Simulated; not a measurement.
Input (HSE06/def2-TZVPD):

Input:
```yaml
crystal:
  periodic: [false, false, false]
  atoms:
    - {symbol: C, position_ang: [-1.11056998, 0.02553653, -0.04779558]}
    - {symbol: Si, position_ang: [0.64940984, -0.11713465, 0.02966460]}
    - {symbol: H, position_ang: [-1.69010245, 0.94834355, -0.08800704]}
    - {symbol: H, position_ang: [-1.74251990, -0.86510146, -0.05979506]}
    - {symbol: H, position_ang: [1.00430453, 1.40342380, 0.01927110]}
basis:
  gaussian:
    orbitals: def2-TZVPD
hamiltonian:
  xc: {name: HSE06}
total_charge: -1
output: {forces: true}
```

Output:

```
Functional definition: HSE06
integrals: 0.03 GiB planned
623 factors; their error is unknown
integrals: 0.06 GiB planned
95 factors; integrals over basis functions are off by at most 1.9e-6 eV
mean field: 0.30 GiB planned
mean field evaluation 1: about -8955.9736 eV, gradient 2.7e1 eV
mean field evaluation 2: about -8948.9253 eV, gradient 5.1e1 eV
mean field evaluation 4: about -8957.8843 eV, gradient 2.0e0 eV
mean field evaluation 8: about -8957.9004 eV, gradient 5.5e-2 eV
mean field -8957.90042013 eV, -329.1967685568 hartree, gradient 5.2e-5 eV, S^2 0.000000; 0 other end points of the search recorded, 0 dependent functions left out
the calculation of the forces begins
reference -8957.90046202 eV, -329.1967700962 hartree; 12, 12 occupied and 95, 95 virtual orbitals, 623 factors
Total energy: -8957.90046202 eV, -329.1967700962 hartree
Atom 0 at    -1.110570     0.025537    -0.047796 Å, force     0.158415    -0.054480     0.007671 eV/Å
Atom 1 at     0.649410    -0.117135     0.029665 Å, force    -0.140918     0.046717    -0.006795 eV/Å
Atom 2 at    -1.690102     0.948344    -0.088007 Å, force    -0.007204     0.072278    -0.001521 eV/Å
Atom 3 at    -1.742520    -0.865101    -0.059795 Å, force    -0.009576    -0.042633     0.000307 eV/Å
Atom 4 at     1.004305     1.403424     0.019271 Å, force    -0.000717    -0.021882     0.000337 eV/Å
Dipole moment:    -0.280103     0.097161    -0.013578 e Å
```
